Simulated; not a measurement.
Ra3+, 85 electrons, occupied as [Hg] 6p4 7p1 (not the ground configuration). All-electron calculation, scalar-relativistic Kohn-Sham, PBE, spin-polarised, spherical densities, point nucleus; open shells are filled with parallel spins first (spin-orbit coupling, left out, can overturn this in heavy ions). Program: a radial shooting solver on a logarithmic mesh with Libxc functionals.

Normalised radial functions P(r) = r R(r), r in bohr:

| r | 5d up | 5d down | 6s up |
|---|---|---|---|
| 0.003295 | 0.0005 | 0.0005 | 0.1058 |
| 0.005283 | 0.0016 | 0.0016 | 0.1178 |
| 0.008538 | 0.0055 | 0.0055 | 0.1041 |
| 0.01369 | 0.0181 | 0.0182 | 0.0423 |
| 0.02212 | 0.0562 | 0.0564 | -0.0751 |
| 0.03575 | 0.1517 | 0.1522 | -0.1754 |
| 0.05731 | 0.3189 | 0.3199 | -0.0909 |
| 0.09262 | 0.4358 | 0.4372 | 0.1910 |
| 0.1497 | 0.1370 | 0.1374 | 0.1477 |
| 0.24 | -0.5155 | -0.5173 | -0.3193 |
| 0.3878 | -0.3761 | -0.3772 | 0.0065 |
| 0.6218 | 0.7576 | 0.7604 | 0.5130 |
| 1.005 | 1.1090 | 1.1120 | -0.4027 |
| 1.624 | 0.4546 | 0.4480 | -0.9324 |
| 2.603 | 0.0580 | 0.0555 | -0.3538 |
| 4.207 | 0.0013 | 0.0012 | -0.0273 |
| 6.799 | 0.0000 | 0.0000 | -0.0002 |
| 10.9 | 0.0000 | 0.0000 | 0.0000 |

5d up: eigenvalue -99.257 eV, 2 radial nodes at r = 0.166, 0.461 bohr, <r> = 0.993 bohr, 90 % of the charge inside 1.45 bohr. 5d down: eigenvalue -98.878 eV, 2 radial nodes at r = 0.166, 0.461 bohr, <r> = 0.989 bohr, 90 % of the charge inside 1.45 bohr. 6s up: eigenvalue -63.832 eV, 5 radial nodes at r = 0.0166, 0.0678, 0.174, 0.386, 0.856 bohr, <r> = 1.63 bohr, 90 % of the charge inside 2.30 bohr.

Cost: the run behind this took 0.47 s on one thread (processor not recorded).
